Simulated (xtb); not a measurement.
xtb input (GFN1-xTB):

```bash
xtb mol.xyz --gfn 1 --sp --chrg 0 --uhf 0
```
mol.xyz:
```
4

Sn     0.09740211    -0.03165400    -0.02386111
O      1.78791550    -0.58104164    -0.43799501
F     -0.94730905    -0.26704864     1.55563318
F     -1.18307202     0.95938567    -1.03374258
```

Output:

```
           -------------------------------------------------
          |                Calculation Setup                |
           -------------------------------------------------

           -------------------------------------------------
          |                 G F N 1 - x T B                 |
           -------------------------------------------------

        Reference                      10.1021/acs.jctc.7b00118
      * Hamiltonian:
        H0-scaling (s, p, d)           1.850000    2.250000    2.000000
        zeta-weighting                 0.000000
      * Dispersion:
        s8                             2.400000
        a1                             0.630000
        a2                             5.000000
        s9                             0.000000
      * Repulsion:
        kExp                           1.500000
        rExp                           1.000000
      * Coulomb:
        alpha                          2.000000
        third order                    atomic
        anisotropic                    false
      * Halogen bond correction:
        rad-scale                      1.300000
        damping                        0.440000

          ...................................................
          :                      SETUP                      :
          :.................................................:
          :  # basis functions                  22          :
          :  # atomic orbitals                  21          :
          :  # shells                            9          :
          :  # electrons                        24          :
          :  # halogen bonds                     0          :
          :  max. iterations                   250          :
          :  Hamiltonian                  GFN1-xTB          :
          :  restarted?                      false          :
          :  GBSA solvation                  false          :
          :  PC potential                    false          :
          :  electronic temp.          300.0000000     K    :
          :  accuracy                    1.0000000          :
          :  -> integral cutoff          0.2500000E+02      :
          :  -> integral neglect         0.1000000E-07      :
          :  -> SCF convergence          0.1000000E-05 Eh   :
          :  -> wf. convergence          0.2000000E-04 e    :
          :  Broyden damping             0.4000000          :
          :  net charge                          0          :
          :  unpaired electrons                  0          :
          ...................................................

 iter      E             dE          RMSdq      gap      omega  full diag
   1    -17.3916280 -0.173916E+02  0.547E+00    2.77       0.0  T
   2    -17.4081840 -0.165561E-01  0.349E+00    2.72       1.0  T
   3    -17.3552989  0.528852E-01  0.301E+00    2.58       1.0  T
   4    -17.4087849 -0.534860E-01  0.944E-01    2.74       1.0  T
   5    -17.4148029 -0.601804E-02  0.360E-02    2.86       1.4  T
   6    -17.4148068 -0.390587E-05  0.139E-02    2.86       3.6  T
   7    -17.4148070 -0.179593E-06  0.148E-03    2.87      33.8  T
   8    -17.4148070 -0.139535E-08  0.245E-05    2.87    2042.4  T
   9    -17.4148070 -0.792255E-12  0.140E-05    2.87    3560.2  T

   *** convergence criteria satisfied after 9 iterations ***

         #    Occupation            Energy/Eh            Energy/eV
      -------------------------------------------------------------
         1        2.0000           -1.0021606             -27.2702
       ...           ...                  ...                  ...
         6        2.0000           -0.5861358             -15.9496
         7        2.0000           -0.5819635             -15.8360
         8        2.0000           -0.5756649             -15.6646
         9        2.0000           -0.5725402             -15.5796
        10        2.0000           -0.5714492             -15.5499
        11        2.0000           -0.5649260             -15.3724
        12        2.0000           -0.5612280             -15.2718 (HOMO)
        13                         -0.4559393             -12.4067 (LUMO)
        14                         -0.2585835              -7.0364
        15                         -0.1494120              -4.0657
        16                         -0.0795625              -2.1650
        17                         -0.0758667              -2.0644
       ...                                ...                  ...
        21                          0.6124950              16.6668
      -------------------------------------------------------------
                  HL-Gap            0.1052887 Eh            2.8651 eV
             Fermi-level           -0.5085837 Eh          -13.8393 eV

 SCC (total)                   0 d,  0 h,  0 min,  0.004 sec
 SCC setup                      ...        0 min,  0.000 sec (  2.894%)
 Dispersion                     ...        0 min,  0.000 sec (  1.060%)
 classical contributions        ...        0 min,  0.000 sec (  0.724%)
 integral evaluation            ...        0 min,  0.001 sec ( 23.429%)
 iterations                     ...        0 min,  0.002 sec ( 39.867%)
 molecular gradient             ...        0 min,  0.001 sec ( 27.745%)
 printout                       ...        0 min,  0.000 sec (  3.892%)

         :::::::::::::::::::::::::::::::::::::::::::::::::::::
         ::                     SUMMARY                     ::
         :::::::::::::::::::::::::::::::::::::::::::::::::::::
         :: total energy             -17.402540011960 Eh    ::
         :: gradient norm              0.029167419749 Eh/a0 ::
         :: HOMO-LUMO gap              2.865050931096 eV    ::
         ::.................................................::
         :: SCC energy               -17.414806992655 Eh    ::
         :: -> electrostatic           0.050941085394 Eh    ::
         :: repulsion energy           0.012994446653 Eh    ::
         :: dispersion energy         -0.000727465958 Eh    ::
         :: halogen bond corr.         0.000000000000 Eh    ::
         :: add. restraining           0.000000000000 Eh    ::
         :: total charge              -0.000000000000 e     ::
         :::::::::::::::::::::::::::::::::::::::::::::::::::::

           -------------------------------------------------
          |                Property Printout                |
           -------------------------------------------------

    * Orbital Energies and Occupations

         #    Occupation            Energy/Eh            Energy/eV
      -------------------------------------------------------------
         1        2.0000           -1.0021606             -27.2702
         2        2.0000           -0.8628110             -23.4783
         3        2.0000           -0.8390006             -22.8304
         4        2.0000           -0.7465683             -20.3152
         5        2.0000           -0.5862109             -15.9516
         6        2.0000           -0.5861358             -15.9496
         7        2.0000           -0.5819635             -15.8360
         8        2.0000           -0.5756649             -15.6646
         9        2.0000           -0.5725402             -15.5796
        10        2.0000           -0.5714492             -15.5499
        11        2.0000           -0.5649260             -15.3724
        12        2.0000           -0.5612280             -15.2718 (HOMO)
        13                         -0.4559393             -12.4067 (LUMO)
        14                         -0.2585835              -7.0364
        15                         -0.1494120              -4.0657
        16                         -0.0795625              -2.1650
        17                         -0.0758667              -2.0644
Note: The following floating-point exceptions are signalling: IEEE_DENORMAL
normal termination of xtb
        18                         -0.0017816              -0.0485
        19                          0.0601444               1.6366
        20                          0.4194508              11.4138
        21                          0.6124950              16.6668
      -------------------------------------------------------------
                  HL-Gap            0.1052887 Eh            2.8651 eV
             Fermi-level           -0.5085837 Eh          -13.8393 eV

  Mulliken/CM5 charges         n(s)   n(p)   n(d)
     1Sn    0.86028  0.98909   1.833  0.807  0.500
     2O    -0.38671 -0.45647   1.813  4.574  0.000
     3F    -0.23678 -0.26631   1.860  5.377  0.000
     4F    -0.23678 -0.26631   1.860  5.377  0.000

Wiberg/Mayer (AO) data.
largest (>0.10) Wiberg bond orders for each atom

 ---------------------------------------------------------------------------
     #   Z sym  total        # sym  WBO       # sym  WBO       # sym  WBO
 ---------------------------------------------------------------------------
     1  50 Sn   2.608 --     2 O    1.189     3 F    0.710     4 F    0.710
     2   8 O    1.860 --     1 Sn   1.189     3 F    0.336     4 F    0.336
     3   9 F    1.207 --     1 Sn   0.710     2 O    0.336     4 F    0.162
     4   9 F    1.207 --     1 Sn   0.710     2 O    0.336     3 F    0.162
 ---------------------------------------------------------------------------

Topologies differ in total number of bonds
Writing topology from bond orders to xtbtopo.mol

 dipole moment from electron density (au)
     X       Y       Z
  -0.5400   0.1755   0.1323  total (Debye):    1.482

           -------------------------------------------------
          | TOTAL ENERGY              -17.402540011960 Eh   |
          | GRADIENT NORM               0.029167419749 Eh/α |
          | HOMO-LUMO GAP               2.865050931096 eV   |
           -------------------------------------------------

------------------------------------------------------------------------
------------------------------------------------------------------------
 total:
 SCF:
```
